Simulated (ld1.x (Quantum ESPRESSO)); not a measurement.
How hard is this rhodium (Rh) TM potential?

Rh (Z = 45), norm-conserving Troullier–Martins (Kleinman–Bylander form), made with ld1.x (Quantum ESPRESSO) 7.5 (PBE, scalar-relativistic). Core [Ar] 3d10, reference 4s2 4p6 4d8 5s1 5p0. Waves: 4s (bound): rc 1.20 bohr; 4d (bound): rc 1.40 bohr; 4p (bound): rc 1.55 bohr. Local part: the p channel. Core correction: a·sin(br)/r model core inside 0.95 bohr.

Occupied shells without a wave of their own: 5s. They enter only through the test configuration that unscreens the potential, and ld1.x also counts them in the model core charge.

The pseudo-atom Hamiltonian at the reference potential is diagonalised in spherical Bessel functions j_l(qr) that vanish at 20 bohr, with q² up to the cutoff. All-electron valence levels (Ry): 4s -6.0632, 5s -0.3160, 4d -0.4366, 4p -3.7058, 5p -0.0625.

How do the lowest levels (Ry) of each channel move with the cutoff, and are there ghosts?

```
cutoff (Ry)     s #1     s #2     d #1    d #2     p #1     p #2    f #1  Σ f·Δε (mRy)
          8  -5.2741  -0.2549   0.0488  0.1104  -2.3935  -0.0245  0.1092       13411.0
         12  -5.2926  -0.2611   0.0120  0.0747  -3.1325  -0.0420  0.1092        8638.3
         21  -5.6033  -0.2785  -0.2175  0.0615  -3.6518  -0.0614  0.1092        3048.3
         30  -5.8699  -0.3031  -0.3432  0.0602  -3.7016  -0.0655  0.1092        1186.2
         45  -6.0278  -0.3243  -0.4237  0.0597  -3.7036  -0.0658  0.1092         193.6
         55  -6.0335  -0.3258  -0.4344  0.0597  -3.7051  -0.0659  0.1092          85.3
         70  -6.0399  -0.3264  -0.4365  0.0596  -3.7058  -0.0659  0.1092          51.7
        100  -6.0597  -0.3294  -0.4365  0.0596  -3.7058  -0.0659  0.1092           8.1
        120  -6.0620  -0.3298  -0.4366  0.0596  -3.7058  -0.0659  0.1092           2.8
        180  -6.0630  -0.3300  -0.4366  0.0596  -3.7058  -0.0659  0.1092           0.5
        230  -6.0632  -0.3300  -0.4366  0.0596  -3.7058  -0.0659  0.1092           0.1
        400  -6.0633  -0.3300  -0.4366  0.0596  -3.7058  -0.0659  0.1092           0.0
```

Result: no extra level below or beside the all-electron valence levels (s, d, p, f tested); 10 mRy is reached at 100 Ry and 1 mRy at 180 Ry.

ld1.x takes every shell without a wave as core, so the model core holds the 5s electrons as well and exchange and correlation see them twice. This cancels in the reference configuration, but the file is broken for other ones, and its errors say nothing about a proper core correction. Its largest configuration-test error is -1048 meV.

The run behind this needed 1.7 s on one thread (processor not recorded).
